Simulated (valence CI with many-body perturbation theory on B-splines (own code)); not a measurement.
**Og LXXVII: key properties**

Method: relativistic CI+MBPT: six valence electrons over a frozen Dirac-Fock core [Kr], a basis of 7 s, 7 p, 8 d, 6 f, 4 g, 1 h functions for each j, with the one-electron correlation potential Σ1, the two-electron term Σ2, the three-electron term Σ3, Breit, model QED; selected CI, second order for the rest, scaled by the run's own slope (own B-spline code, finite nucleus).

The last digits are not significant, and no measured levels were compared; by estimate large intervals hold to a few tenths of a per cent, small ones and those within an open d or f shell to about a per cent. Among the levels kept, up to 480 cm⁻¹ of a level comes from second order outside the variational space, and about a tenth of that is noise between levels of different J, which matters for small intervals. The list stops below the first excitations out of the core. Only levels of the ground parity were solved; by the run's estimate the other parity begins above the list, which can be wrong where configurations are misplaced. The start configuration was taken from a lighter ion of the sequence.

Levels are named by their leading jj configuration (3d3/2^4 stands for four electrons in 3d with j = 3/2), which in mixed levels can hold well under half, so a name can repeat and another be missing.

Rates and lifetimes use the calculated energies. Strong lines usually hold to 10 to 20 %, long lifetimes can be off by a factor of two.

(1) What is the ground level?

(2) What is the ionisation energy?

(3) Name the longest-lived excited levels whose lifetime is computed, and their main decay.

(4) How well does LS coupling describe the low levels?

Answers

(1) (4d3/2^4 4d5/2^2) J=4, composition 43 % 4d6 3F + 22 % 4d6 5D + 17 % 4d6 1G, g = 1.197.

(2) 6081.1 eV.

(3) (4d3/2^4 4d5/2^2) J=2 at 49171 cm⁻¹ lives 48.6 s, mostly by E2 to (4d3/2^4 4d5/2^2) J=4; (4d3/2^4 4d5/2^2) J=0 at 174690 cm⁻¹ lives 113 ms, mostly by E2 to (4d3/2^4 4d5/2^2) J=2.

(4) Among the lowest 15 levels the leading LS term, summed over configurations, holds 50 % on average. For single configurations the figures are 50 % in LS and 99 % in jj coupling. Terms mix most in the J = 2 level at 1786200 cm⁻¹, where the leading one holds 34 %.

The calculation behind this needed 11 min (wall time) on one thread of Intel Xeon at 2.3 GHz. The host was shared with other jobs.
